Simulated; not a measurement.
Values are calculated unless marked as measured or tabulated.
Problem. Rn, 86 electrons, occupied as [Rn]. Code: a radial shooting solver on a logarithmic mesh with Libxc functionals. Model: Dirac Kohn-Sham, BP86, spin-unpolarised, spherical densities, point nucleus. Some entries of the table are withheld. Estimate them.

| orbital | occ. | eigenvalue (eV) | r(max) (bohr) | <r^2> (bohr^2) |
|---|---|---|---|---|
| 1s1/2 | 2 | -98466.27 | (1) | 0.0003148 |
| 2s1/2 | 2 | -17911.69 | 0.05362 | 0.004691 |
| 2p1/2 | 2 | -17229.34 | (2) | 0.003277 |
| 2p3/2 | 4 | -14476.69 | (3) | 0.004451 |
| 3s1/2 | 2 | (4) | 0.1510 | 0.03035 |
| 3p1/2 | 2 | -4083.302 | 0.1403 | 0.02746 |
| 3p3/2 | 4 | -3460.726 | 0.1567 | 0.03371 |
| 3d3/2 | 4 | -2961.367 | 0.1212 | 0.02553 |
| 3d5/2 | 6 | -2831.108 | 0.1257 | 0.02721 |
| 4s1/2 | 2 | -1046.812 | 0.3379 | 0.1435 |
| 4p1/2 | 2 | -910.9266 | 0.3347 | 0.1446 |
| 4p3/2 | 4 | -754.4457 | 0.3674 | 0.1742 |
| 4d3/2 | 4 | -535.0814 | 0.3569 | 0.1777 |
| 4d5/2 | 6 | -505.9482 | 0.3666 | 0.1875 |
| 4f5/2 | 6 | -219.7002 | 0.3186 | 0.1937 |
| 4f7/2 | 8 | -212.6596 | 0.3230 | 0.1992 |
| 5s1/2 | 2 | -200.8678 | 0.7205 | 0.6623 |
| 5p1/2 | 2 | -151.6855 | 0.7489 | 0.7405 |
| 5p3/2 | 4 | -118.9621 | 0.8227 | 0.9022 |
| 5d3/2 | 4 | (5) | 0.9208 | 1.282 |
| 5d5/2 | 6 | (6) | 0.9477 | 1.370 |
| 6s1/2 | 2 | -21.8500 | 1.648 | 3.927 |
| 6p1/2 | 2 | (7) | 1.882 | 5.704 |
| 6p3/2 | 4 | (8) | 2.145 | 7.723 |

Solution. 
(1) 1s1/2 r(max) (bohr): 0.009112
(2) 2p1/2 r(max) (bohr): 0.03889
(3) 2p3/2 r(max) (bohr): 0.04707
(4) 3s1/2 eigenvalue (eV): -4391.967
(5) 5d3/2 eigenvalue (eV): -48.6698
(6) 5d5/2 eigenvalue (eV): -44.2523
(7) 6p1/2 eigenvalue (eV): -10.4664
(8) 6p3/2 eigenvalue (eV): -6.9043

Cost: the calculation behind this needed 0.16 s on one thread (processor not recorded).
